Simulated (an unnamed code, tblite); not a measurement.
Two members of one family (Series Co(acac)2L2), computed with the unnamed code in the gas phase. The two geometries come from different levels. HOMO and LUMO are taken over both spins. Binding counts from free atoms in the multiplicity of their measured ground term, without zero-point energy. Names give formal oxidation states. The structures are stationary points that may keep the symmetry of their start. Remarks come from the PBE and PBE0 runs and from stability tests at other levels; not every state was tested.

First: trans-Co(H2O)2(acac)2 (quartet, charge 0, r2SCAN-D4/def2-SVP geometry).

```xyz
35

Co    0.0008    0.0005    0.0001
O    -1.7051   -1.3497   -0.3769
H    -2.3173   -0.6140   -0.5464
H    -1.8346   -1.5340    0.5685
O     1.7065    1.3494    0.3771
H     1.8354    1.5345   -0.5674
H     2.3181    0.6145    0.5465
O    -0.4719   -0.2129    1.9395
C    -0.9209    0.7120    2.6889
C    -0.8264    0.4584    4.1729
C    -1.4996    1.9127    2.2263
C    -1.7040    2.2201    0.8640
C    -2.4046    3.5031    0.4919
O    -1.3526    1.4790   -0.1081
H    -1.2771    1.2565    4.7768
H    -1.3106   -0.5027    4.4105
H     0.2357    0.3483    4.4485
H    -1.8556    2.6283    2.9711
H    -2.7471    4.0780    1.3626
H    -3.2631    3.2747   -0.1605
H    -1.7160    4.1250   -0.1052
O     0.4705    0.2131   -1.9396
C     0.9168   -0.7148   -2.6894
C     0.8167   -0.4638   -4.1731
C     1.4980   -1.9139   -2.2265
C     1.7075   -2.2179   -0.8646
C     2.4134   -3.4984   -0.4909
O     1.3555   -1.4760    0.1075
H     1.2689   -1.2622   -4.7778
H    -0.2459   -0.3587   -4.4468
H     1.2971    0.4982   -4.4141
H     1.8530   -2.6300   -2.9704
H     2.7466   -4.0772   -1.3627
H     1.7329   -4.1165    0.1184
H     3.2788   -3.2637    0.1494
```

```
              level  HOMO (eV)  LUMO (eV)  gap (eV)  binding per atom (eV)
    PBE-D4/def2-SVP      -3.34      -2.76      0.57                   4.61
r2SCAN-D4/def2-TZVP      -4.11      -2.53      1.58                   4.42
     B3LYP-D4/6-31G      -5.00      -0.90      4.10                   4.27
   PBE0-D4/def2-SVP      -5.82      -0.80      5.02                   4.49
  PBE0-D4/def2-TZVP      -5.99      -0.98      5.01                   4.42
```

Metal–donor distances: 6 × O 2.01 to 2.21 Å. The relaxed doublet lies at -0.30 eV (PBE-D4/def2-TZVP) to 0.46 eV (RPA@PBE/def2-SVP) from the quartet, so the order hangs on the level. Remarks: doublet lower at PBE.

Second: Co(tmeda)(acac)2 (quartet, charge 0, PBE-D4/def2-SVP geometry).

Cartesian coordinates in Å:
```
Co 0.064 -0.060 -0.166
N 0.241 -1.980 -1.300
C 1.321 -2.785 -0.718
C -1.026 -2.720 -1.239
C 0.549 -1.544 -2.673
C 1.554 -0.394 -2.694
N 1.047 0.794 -1.986
C 0.047 1.525 -2.772
C 2.137 1.697 -1.594
H 1.458 -3.744 -1.275
H 1.073 -3.011 0.337
H 2.270 -2.219 -0.713
H -0.976 -3.673 -1.821
H -1.838 -2.077 -1.624
H -1.251 -2.948 -0.181
H -0.403 -1.221 -3.140
H 0.939 -2.390 -3.292
H 1.822 -0.153 -3.753
H 2.492 -0.704 -2.192
H 0.493 1.946 -3.706
H -0.358 2.352 -2.159
H -0.803 0.867 -3.031
H 2.663 2.118 -2.485
H 1.711 2.523 -0.993
H 2.848 1.147 -0.951
O -0.707 -1.021 1.451
C -0.184 -0.991 2.615
C -1.096 -1.400 3.757
C 1.155 -0.618 2.898
C 2.126 -0.271 1.928
C 3.536 0.058 2.380
O 1.924 -0.219 0.665
H -0.593 -1.390 4.743
H -1.967 -0.713 3.784
H -1.500 -2.414 3.564
H 1.476 -0.637 3.949
H 3.690 -0.085 3.466
H 3.762 1.114 2.121
H 4.262 -0.569 1.822
O -1.821 0.124 -0.927
C -2.734 0.832 -0.377
C -4.155 0.516 -0.804
C -2.512 1.868 0.563
C -1.238 2.299 1.014
C -1.152 3.467 1.979
O -0.123 1.784 0.669
H -4.904 1.206 -0.370
H -4.227 0.546 -1.909
H -4.404 -0.522 -0.495
H -3.393 2.405 0.941
H -2.137 3.904 2.227
H -0.500 4.256 1.550
H -0.659 3.126 2.913
```

Q: Estimate how these quantities change from the first to the second (second minus first).

A: 
| level | Δ HOMO (eV) | Δ LUMO (eV) | Δ gap (eV) | Δ binding per atom (eV) |
| --- | --- | --- | --- | --- |
| PBE-D4/def2-SVP | 0.17 | 0.35 | 0.18 | -0.07 |
| r2SCAN-D4/def2-TZVP | 0.30 | 0.50 | 0.20 | -0.07 |
| B3LYP-D4/6-31G | 0.39 | 0.37 | -0.02 | -0.01 |
| PBE0-D4/def2-SVP | 0.24 | 0.29 | 0.06 | -0.05 |
| PBE0-D4/def2-TZVP | 0.30 | 0.32 | 0.01 | -0.05 |

Metal–donor distances: 2 × N 2.24 Å, 4 × O 2.03 to 2.04 Å. The relaxed doublet lies at -0.06 eV (PBE-D4/def2-TZVP) to 0.65 eV (PBE0-D4/def2-TZVP) from the quartet, so the order hangs on the level. Remarks: doublet lower at PBE, spin-contaminated (⟨S²⟩ up to 0.98) (doublet).

Timing (on AMD EPYC 7R13, plus one NVIDIA H100 GPU): PBE-D4/def2-TZVP single point in the unnamed code (6 runs, 35 to 53 atoms), 6 to 20 s each on one NVIDIA H100 GPU, with 2 threads; PBE-D4/def2-SVP single point in the unnamed code (2 runs, 35 to 53 atoms), 16 to 18 s each on one NVIDIA H100 GPU, with 2 threads; PBE0-D4/def2-TZVP single point in the unnamed code (4 runs, 35 to 53 atoms), 9.5 to 31 s each on one NVIDIA H100 GPU, with 2 threads; PBE0-D4/def2-SVP single point in the unnamed code (2 runs, 35 to 53 atoms), 15 to 35 s each on one NVIDIA H100 GPU, with 2 threads; B3LYP-D4/def2-TZVP single point in the unnamed code (2 runs, 53 atoms), 32 to 33 s each on one NVIDIA H100 GPU, with 2 threads; PBE-D4/def2-SVP relaxation in the unnamed code (53 atoms), 3.5 min on one NVIDIA H100 GPU, with 2 threads. Each time covers all that its run computed. The hosts and some GPUs were shared with other jobs. The unnamed code was a development build.
